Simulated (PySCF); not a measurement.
The aim was a calculation of Br$_{4}$Hf (SMILES [Br][Hf]([Br])([Br])[Br]), singlet, geometry from GFN2-xTB (such geometries of metal compounds can be far from the true shape) (core potentials on Hf) with DF-TPSS/def2-SVP run with PySCF.

Here is a job for PySCF.
```python
from pyscf import gto, scf, dft

mol = gto.M(
    atom='''
Hf   -0.000000   -0.000000    0.000000
Br    1.956449   -0.567642   -1.435489
Br    0.757430    0.302432    2.354862
Br   -1.043284    2.111477   -0.814716
Br   -1.670594   -1.846267   -0.104657
''',
    basis='def2-svp',
    ecp={'Hf': 'def2-svp'},
    charge=0,
    spin=0,
    verbose=4,
)

mf = dft.RKS(mol)
mf.xc = 'tps'
mf = mf.density_fit(auxbasis='def2-universal-jkfit')
mf.kernel()
```

The log (banner, timings and long lists left out):

```
[INPUT] Mole.unit = angstrom
[INPUT] Symbol           X                Y                Z      unit          X                Y                Z       unit  Magmom
[INPUT]  1 Hf     0.000000000000   0.000000000000   0.000000000000 AA    0.000000000000   0.000000000000   0.000000000000 Bohr   0.0
[INPUT]  2 Br     1.956449000000  -0.567642000000  -1.435489000000 AA    3.697152786679  -1.072687916800  -2.712681064826 Bohr   0.0
[INPUT]  3 Br     0.757430000000   0.302432000000   2.354862000000 AA    1.431335258529   0.571513651304   4.450044241146 Bohr   0.0
[INPUT]  4 Br    -1.043284000000   2.111477000000  -0.814716000000 AA   -1.971521030141   3.990113248318  -1.539590109301 Bohr   0.0
[INPUT]  5 Br    -1.670594000000  -1.846267000000  -0.104657000000 AA   -3.156965125342  -3.488938982822  -0.197773067019 Bohr   0.0

nuclear repulsion = 1312.47433981721
number of shells = 60
number of NR pGTOs = 353
number of NR cGTOs = 160
basis = def2-svp
ecp = {'Hf': 'def2-svp'}

******** <class 'pyscf.df.df_jk.DFRKS'> ********
method = DFRKS
initial guess = minao
damping factor = 0
level_shift factor = 0
DIIS = <class 'pyscf.scf.diis.CDIIS'>
diis_start_cycle = 1
diis_space = 8
diis_damp = 0
SCF conv_tol = 1e-09
SCF conv_tol_grad = None
SCF max_cycles = 50
direct_scf = False
XC library pyscf.dft.libxc version 7.1.2
    S. Lehtola, C. Steigemann, M. J. T. Oliveira, and M. A. L. Marques,  SoftwareX 7, 1–5 (2018)
XC functionals = tps
Traceback (most recent call last):
  File "input.py", line 21, in <module>
  File "<string>", line 2, in kernel
  File "site-packages/pyscf/scf/hf.py", line 2089, in scf
  File "site-packages/pyscf/dft/rks.py", line 556, in dump_flags
  File "site-packages/pyscf/dft/rks.py", line 367, in dump_flags
  File "site-packages/pyscf/dft/libxc.py", line 301, in xc_reference
  File "site-packages/pyscf/dft/libxc.py", line 1435, in _get_xc
  File "site-packages/pyscf/dft/libxc.py", line 1426, in _get_system_xc
  File "site-packages/pyscf/dft/libxc.py", line 1279, in __init__
  File "site-packages/pyscf/dft/libxc.py", line 686, in parse_xc
  File "site-packages/pyscf/dft/libxc.py", line 637, in parse_token
KeyError: "LibXCFunctional: name 'TPS' not found."
```

Q: Find the mistake and give the fix.

A: The functional is misspelt as tps. The program stops before any SCF cycle: `KeyError: "LibXCFunctional: name 'TPS' not found."`. Mend: type tpss.
```diff
 mf = dft.RKS(mol)
-mf.xc = 'tps'
+mf.xc = 'tpss'
 mf = mf.density_fit(auxbasis='def2-universal-jkfit')
```
The mended run converges to -10343.36361 Eh.
